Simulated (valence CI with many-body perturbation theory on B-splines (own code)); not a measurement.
## E1 transitions of Ds29+

Computed by configuration interaction combined with many-body perturbation theory (CI+MBPT): three valence electrons over a frozen Dirac-Fock core [Xe] 4f14 5d10, a basis of 8 s, 8 p, 9 d, 9 f, 6 g, 3 h, 2 i functions for each j, with the one-electron correlation potential Σ1, the two-electron term Σ2, the three-electron term Σ3, Breit, model QED; selected CI, second order for the rest, scaled by the run's own slope (own B-spline code, finite nucleus).

The last digits are not significant, and no measured levels were compared; by estimate large intervals hold to a few tenths of a per cent, small ones and those within an open d or f shell to about a per cent. Core correlation moves these levels by up to 11000 cm⁻¹, and in measured spectra 5 to 20 % of such shifts remained as error; rates that hang on mixing are uncertain with them. The start configuration was taken from a lighter ion of the sequence.

Lines 51 to 100 of 194 in falling wavelength, among levels below 226890 cm⁻¹, chosen from the strongest by gf and those to the six lowest levels. Wavelengths and rates use the calculated energies. Electric multipoles are in the length gauge, E1 and E2 with the static RPA response of the core. Weak lines are less certain than strong ones. Lines between different terms over intervals too small for the method are left out, as are lines whose strength nearly cancels. Where a level lies close to another of its J and parity, the split of strength between their lines is uncertain. The highest levels of a list are the least certain.

Levels are named by their leading jj configuration (3d3/2^4 stands for four electrons in 3d with j = 3/2), which in mixed levels can hold well under half, so a name can repeat and another be missing. Letters in brackets count levels of one name in rising energy.

```csv
λ vac (nm),Upper,Lower,A (s⁻¹),log gf,Branch %
228.9,(5f5/2 5f7/2 6s) J=7/2 [a],(5f5/2^2 5f7/2) J=5/2 [b],3.69e+03,-4.64,4.9
228.7,(5f5/2 5f7/2 6s) J=13/2,(5f5/2 5f7/2^2) J=13/2 [a],6.11e+02,-5.17,0.9
209.2,(5f7/2^3) J=11/2,(5f5/2 5f7/2 6s) J=13/2,7.10e+03,-4.25,32.0
208.0,(5f5/2^2 6s) J=3/2,(5f5/2^3) J=5/2,1.31e+04,-4.47,28.4
207.4,(5f7/2^2 6s) J=13/2,(5f5/2 5f7/2^2) J=13/2 [b],1.18e+04,-3.97,6.1
204.0,(5f5/2 5f7/2 6s) J=1/2,(5f5/2 5f7/2^2) J=3/2 [a],4.15e+04,-4.29,5.2
202.1,(5f5/2 5f7/2 6s) J=9/2 [b],(5f5/2^2 5f7/2) J=11/2 [b],6.20e+03,-4.42,3.0
201.5,(5f7/2^3) J=5/2,(5f5/2 5f7/2 6s) J=5/2 [b],1.98e+03,-5.14,3.3
201.3,(5f5/2 5f7/2 6s) J=9/2 [a],(5f5/2^2 5f7/2) J=7/2 [b],1.10e+03,-5.17,4.6
200.4,(5f5/2 5f7/2^2) J=9/2 [a],(5f5/2^2 6s) J=9/2,1.37e+03,-5.08,16.7
193.2,(5f7/2^2 6s) J=13/2,(5f5/2 5f7/2^2) J=11/2 [b],7.57e+02,-5.23,0.4
192.4,(5f5/2 5f7/2^2) J=5/2 [a],(5f5/2^2 6s) J=5/2,2.68e+03,-5.05,38.9
191.8,(5f5/2 5f7/2 6s) J=11/2 [b],(5f5/2 5f7/2^2) J=13/2 [a],4.36e+03,-4.54,3.0
190.5,(5f5/2 5f7/2^2) J=7/2 [c],(5f5/2 5f7/2 6s) J=9/2 [a],5.96e+03,-4.59,2.3
190.0,(5f5/2 5f7/2^2) J=7/2 [a],(5f5/2^2 6s) J=9/2,1.84e+03,-5.10,20.0
184.1,(5f7/2^3) J=9/2,(5f5/2 5f7/2 6s) J=9/2 [b],4.42e+03,-4.65,16.5
181.9,(5f5/2^2 6s) J=5/2,(5f5/2^3) J=5/2,2.24e+03,-5.18,2.3
177.6,(5f5/2 5f7/2 6s) J=7/2 [b],(5f5/2^2 5f7/2) J=5/2 [b],7.34e+03,-4.56,2.1
172.0,(5f5/2^2 6s) J=1/2,(5f5/2^2 5f7/2) J=3/2 [a],6.29e+03,-5.25,22.2
170.0,(5f7/2^2 6s) J=11/2,(5f5/2 5f7/2^2) J=13/2 [b],3.55e+04,-3.73,7.5
169.2,(5f5/2 5f7/2^2) J=9/2 [a],(5f5/2^2 6s) J=7/2,1.05e+00,-8.35,0.0
168.8,(5f5/2 5f7/2 6s) J=11/2 [a],(5f5/2^2 5f7/2) J=13/2,1.50e+03,-5.11,7.8
166.8,(5f5/2 5f7/2 6s) J=9/2 [b],(5f5/2^2 5f7/2) J=7/2 [b],1.43e+03,-5.22,0.7
165.0,(5f5/2^2 5f7/2) J=7/2 [c],(5f5/2^2 6s) J=9/2,3.15e+03,-4.99,52.1
161.8,(5f5/2 5f7/2^2) J=7/2 [a],(5f5/2^2 6s) J=7/2,1.20e+03,-5.42,13.1
160.3,(5f7/2^2 6s) J=11/2,(5f5/2 5f7/2^2) J=11/2 [b],2.79e+03,-4.89,0.6
160.3,(5f7/2^3) J=11/2,(5f5/2 5f7/2 6s) J=9/2 [b],8.56e+02,-5.40,3.9
160.2,(5f5/2 5f7/2 6s) J=7/2 [a],(5f5/2^2 5f7/2) J=7/2 [a],7.38e+03,-4.64,9.8
156.7,(5f7/2^2 6s) J=9/2,(5f5/2^2 5f7/2) J=7/2 [c],2.06e+03,-5.12,1.5
156.1,(5f7/2^3) J=5/2,(5f5/2 5f7/2 6s) J=7/2 [b],2.38e+04,-4.28,39.4
156.1,(5f5/2 5f7/2 6s) J=13/2,(5f5/2^2 5f7/2) J=11/2 [b],4.13e+04,-3.68,60.4
155.1,(5f5/2^2 6s) J=3/2,(5f5/2^3) J=3/2,3.28e+04,-4.32,71.5
154.5,(5f5/2 5f7/2 6s) J=7/2 [a],(5f5/2^2 5f7/2) J=5/2 [a],8.55e+03,-4.61,11.3
152.3,(5f5/2 5f7/2^2) J=5/2 [b],(5f5/2^2 6s) J=5/2,1.96e+04,-4.39,36.1
151.8,(5f5/2 5f7/2^2) J=3/2 [b],(5f5/2^2 6s) J=5/2,2.99e+04,-4.38,61.3
148.7,(5f5/2 5f7/2^2) J=9/2 [b],(5f5/2^2 6s) J=9/2,3.63e+03,-4.92,33.3
148.1,(5f7/2^3) J=9/2,(5f5/2 5f7/2 6s) J=11/2 [a],8.56e+03,-4.55,31.9
147.4,(5f5/2 5f7/2 6s) J=11/2 [a],(5f5/2^2 5f7/2) J=9/2 [a],1.02e+03,-5.40,5.3
147.2,(5f7/2^2 6s) J=11/2,(5f5/2 5f7/2^2) J=9/2 [b],4.72e+03,-4.74,1.0
143.9,(5f7/2^2 6s) J=9/2,(5f5/2 5f7/2^2) J=11/2 [a],1.57e+03,-5.31,1.1
143.7,(5f7/2^2 6s) J=7/2,(5f5/2 5f7/2^2) J=5/2 [a],1.76e+03,-5.36,0.5
143.6,(5f7/2^2 6s) J=13/2,(5f5/2 5f7/2^2) J=11/2 [a],1.06e+04,-4.34,5.5
143.3,(5f5/2^2 5f7/2) J=7/2 [c],(5f5/2^2 6s) J=7/2,9.55e+02,-5.63,15.8
142.4,(5f5/2 5f7/2 6s) J=9/2 [b],(5f5/2^2 5f7/2) J=7/2 [a],1.69e+03,-5.29,0.8
142.2,(5f5/2 5f7/2 6s) J=5/2 [b],(5f5/2^2 5f7/2) J=3/2 [b],1.94e+04,-4.45,9.1
142.2,(5f5/2 5f7/2 6s) J=3/2 [a],(5f5/2^2 5f7/2) J=3/2 [b],1.94e+04,-4.63,10.7
141.8,(5f5/2 5f7/2 6s) J=3/2 [a],(5f5/2^2 5f7/2) J=1/2,3.53e+03,-5.37,1.9
141.4,(5f5/2 5f7/2 6s) J=5/2 [b],(5f5/2^2 5f7/2) J=5/2 [b],2.59e+04,-4.33,12.2
141.4,(5f5/2 5f7/2 6s) J=3/2 [a],(5f5/2^2 5f7/2) J=5/2 [b],4.64e+04,-4.25,25.7
141.3,(5f5/2 5f7/2 6s) J=9/2 [a],(5f5/2^2 5f7/2) J=9/2 [a],1.09e+00,-8.49,0.0
```

Time and hardware: the run behind this took 3.1 min on one thread of Intel Xeon at 2.3 GHz. The host was shared, so the time is rough.
